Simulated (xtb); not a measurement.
xtb input (GFN1-xTB):

```bash
xtb mol.xyz --gfn 1 --sp --chrg 0 --uhf 0
```
mol.xyz:
```
12

C     -2.26988681    -0.09702818    -0.04211232
C     -0.78505281    -0.16716999     0.11031537
C     -0.05456739    -0.98901595     0.92118721
C      1.35086930    -0.78860325     0.81609712
C      1.67499178     0.18757973    -0.07732554
S      0.26626179     0.86857042    -0.79622816
H     -2.65873567     0.88955254     0.21978975
H     -2.74182066    -0.82854220     0.61398383
H     -2.58350762    -0.31225602    -1.06605402
H     -0.51183624    -1.71810334     1.57587329
H      2.08416424    -1.34648794     1.38042302
H      2.65342293     0.54413595    -0.35333640
```

Output:

```
           -------------------------------------------------
          |                Calculation Setup                |
           -------------------------------------------------

           -------------------------------------------------
          |                 G F N 1 - x T B                 |
           -------------------------------------------------

        Reference                      10.1021/acs.jctc.7b00118
      * Hamiltonian:
        H0-scaling (s, p, d)           1.850000    2.250000    2.000000
        zeta-weighting                 0.000000
      * Dispersion:
        s8                             2.400000
        a1                             0.630000
        a2                             5.000000
        s9                             0.000000
      * Repulsion:
        kExp                           1.500000
        rExp                           1.000000
      * Coulomb:
        alpha                          2.000000
        third order                    atomic
        anisotropic                    false
      * Halogen bond correction:
        rad-scale                      1.300000
        damping                        0.440000

          ...................................................
          :                      SETUP                      :
          :.................................................:
          :  # basis functions                  42          :
          :  # atomic orbitals                  41          :
          :  # shells                           25          :
          :  # electrons                        32          :
          :  # halogen bonds                     0          :
          :  max. iterations                   250          :
          :  Hamiltonian                  GFN1-xTB          :
          :  restarted?                      false          :
          :  GBSA solvation                  false          :
          :  PC potential                    false          :
          :  electronic temp.          300.0000000     K    :
          :  accuracy                    1.0000000          :
          :  -> integral cutoff          0.2500000E+02      :
          :  -> integral neglect         0.1000000E-07      :
          :  -> SCF convergence          0.1000000E-05 Eh   :
          :  -> wf. convergence          0.2000000E-04 e    :
          :  Broyden damping             0.4000000          :
          :  net charge                          0          :
          :  unpaired electrons                  0          :
          ...................................................

 iter      E             dE          RMSdq      gap      omega  full diag
   1    -17.7056711 -0.177057E+02  0.890E+00    4.08       0.0  T
   2    -17.7243616 -0.186904E-01  0.533E+00    4.04       1.0  T
   3    -17.7223923  0.196923E-02  0.765E-01    4.03       1.0  T
   4    -17.7260245 -0.363220E-02  0.161E-01    4.02       1.0  T
   5    -17.7261756 -0.151031E-03  0.488E-02    4.03       1.0  T
   6    -17.7261958 -0.202748E-04  0.559E-03    4.03       5.2  T
   7    -17.7261960 -0.176648E-06  0.229E-03    4.03      12.6  T
   8    -17.7261961 -0.695369E-07  0.400E-04    4.03      72.1  T
   9    -17.7261961 -0.591434E-09  0.844E-05    4.03     342.2  T
  10    -17.7261961 -0.374953E-10  0.387E-05    4.03     746.5  T

   *** convergence criteria satisfied after 10 iterations ***

         #    Occupation            Energy/Eh            Energy/eV
      -------------------------------------------------------------
         1        2.0000           -0.8906214             -24.2350
       ...           ...                  ...                  ...
        10        2.0000           -0.5014449             -13.6450
        11        2.0000           -0.4977595             -13.5447
        12        2.0000           -0.4946355             -13.4597
        13        2.0000           -0.4834715             -13.1559
        14        2.0000           -0.4722739             -12.8512
        15        2.0000           -0.4216012             -11.4724
        16        2.0000           -0.4053468             -11.0300 (HOMO)
        17                         -0.2572776              -7.0009 (LUMO)
        18                         -0.1901604              -5.1745
        19                         -0.1890885              -5.1454
        20                         -0.1399382              -3.8079
        21                         -0.1249406              -3.3998
       ...                                ...                  ...
        41                          0.6738159              18.3355
      -------------------------------------------------------------
                  HL-Gap            0.1480692 Eh            4.0292 eV
             Fermi-level           -0.3313122 Eh           -9.0155 eV

 SCC (total)                   0 d,  0 h,  0 min,  0.010 sec
 SCC setup                      ...        0 min,  0.000 sec (  0.887%)
 Dispersion                     ...        0 min,  0.000 sec (  0.385%)
 classical contributions        ...        0 min,  0.000 sec (  0.194%)
 integral evaluation            ...        0 min,  0.003 sec ( 25.027%)
 iterations                     ...        0 min,  0.003 sec ( 26.137%)
 molecular gradient             ...        0 min,  0.005 sec ( 45.941%)
 printout                       ...        0 min,  0.000 sec (  1.299%)

         :::::::::::::::::::::::::::::::::::::::::::::::::::::
         ::                     SUMMARY                     ::
         :::::::::::::::::::::::::::::::::::::::::::::::::::::
         :: total energy             -17.484006268843 Eh    ::
         :: gradient norm              0.015752631632 Eh/a0 ::
         :: HOMO-LUMO gap              4.029166924249 eV    ::
         ::.................................................::
         :: SCC energy               -17.726196079540 Eh    ::
         :: -> electrostatic           0.001400532628 Eh    ::
         :: repulsion energy           0.247166988549 Eh    ::
         :: dispersion energy         -0.004977177852 Eh    ::
         :: halogen bond corr.         0.000000000000 Eh    ::
         :: add. restraining           0.000000000000 Eh    ::
         :: total charge              -0.000000000000 e     ::
         :::::::::::::::::::::::::::::::::::::::::::::::::::::

           -------------------------------------------------
          |                Property Printout                |
           -------------------------------------------------

    * Orbital Energies and Occupations

         #    Occupation            Energy/Eh            Energy/eV
      -------------------------------------------------------------
         1        2.0000           -0.8906214             -24.2350
       ...           ...                  ...                  ...
         4        2.0000           -0.6249518             -17.0058
         5        2.0000           -0.5942090             -16.1693
         6        2.0000           -0.5858483             -15.9417
         7        2.0000           -0.5604457             -15.2505
         8        2.0000           -0.5393130             -14.6755
         9        2.0000           -0.5313124             -14.4577
        10        2.0000           -0.5014449             -13.6450
        11        2.0000           -0.4977595             -13.5447
        12        2.0000           -0.4946355             -13.4597
        13        2.0000           -0.4834715             -13.1559
        14        2.0000           -0.4722739             -12.8512
        15        2.0000           -0.4216012             -11.4724
        16        2.0000           -0.4053468             -11.0300 (HOMO)
        17                         -0.2572776              -7.0009 (LUMO)
Note: The following floating-point exceptions are signalling: IEEE_DENORMAL
normal termination of xtb
        18                         -0.1901604              -5.1745
        19                         -0.1890885              -5.1454
        20                         -0.1399382              -3.8079
        21                         -0.1249406              -3.3998
        22                         -0.0922769              -2.5110
        23                         -0.0892184              -2.4278
        24                         -0.0773425              -2.1046
        25                         -0.0678629              -1.8466
        26                         -0.0556529              -1.5144
        27                         -0.0448030              -1.2192
       ...                                ...                  ...
        41                          0.6738159              18.3355
      -------------------------------------------------------------
                  HL-Gap            0.1480692 Eh            4.0292 eV
             Fermi-level           -0.3313122 Eh           -9.0155 eV

  Mulliken/CM5 charges         n(s)   n(p)   n(d)
     1C    -0.08416 -0.22657   1.003  3.081  0.000
     2C     0.04618  0.04562   1.082  2.871  0.000
     3C    -0.07998 -0.13138   1.054  3.026  0.000
     4C    -0.06014 -0.11333   1.053  3.007  0.000
     5C     0.00091 -0.03795   1.051  2.948  0.000
     6S    -0.03884 -0.07776   1.915  4.105  0.019
     7H     0.03969  0.09171   0.960  0.000  0.000
     8H     0.03842  0.09095   0.962  0.000  0.000
     9H     0.03969  0.09171   0.960  0.000  0.000
    10H     0.03079  0.08700   0.969  0.000  0.000
    11H     0.03145  0.08716   0.969  0.000  0.000
    12H     0.03599  0.09283   0.964  0.000  0.000

Wiberg/Mayer (AO) data.
largest (>0.10) Wiberg bond orders for each atom

 ---------------------------------------------------------------------------
     #   Z sym  total        # sym  WBO       # sym  WBO       # sym  WBO
 ---------------------------------------------------------------------------
     1   6 C    3.996 --     2 C    1.030     8 H    0.983     9 H    0.975
                             7 H    0.975
     2   6 C    3.952 --     3 C    1.614     6 S    1.145     1 C    1.030
                             5 C    0.128
     3   6 C    3.987 --     2 C    1.614     4 C    1.270    10 H    0.971
     4   6 C    3.991 --     5 C    1.643     3 C    1.270    11 H    0.972
     5   6 C    3.954 --     4 C    1.643     6 S    1.165    12 H    0.977
                             2 C    0.128
     6  16 S    2.518 --     5 C    1.165     2 C    1.145
     7   1 H    1.007 --     1 C    0.975
     8   1 H    1.004 --     1 C    0.983
     9   1 H    1.007 --     1 C    0.975
    10   1 H    1.000 --     3 C    0.971
    11   1 H    1.002 --     4 C    0.972
    12   1 H    1.002 --     5 C    0.977
 ---------------------------------------------------------------------------

Topologies differ in total number of bonds
Writing topology from bond orders to xtbtopo.mol

 dipole moment from electron density (au)
     X       Y       Z
  -0.2026   0.0131  -0.0241  total (Debye):    0.520

           -------------------------------------------------
          | TOTAL ENERGY              -17.484006268843 Eh   |
          | GRADIENT NORM               0.015752631632 Eh/α |
          | HOMO-LUMO GAP               4.029166924249 eV   |
           -------------------------------------------------

------------------------------------------------------------------------
------------------------------------------------------------------------
 total:
 SCF:
```
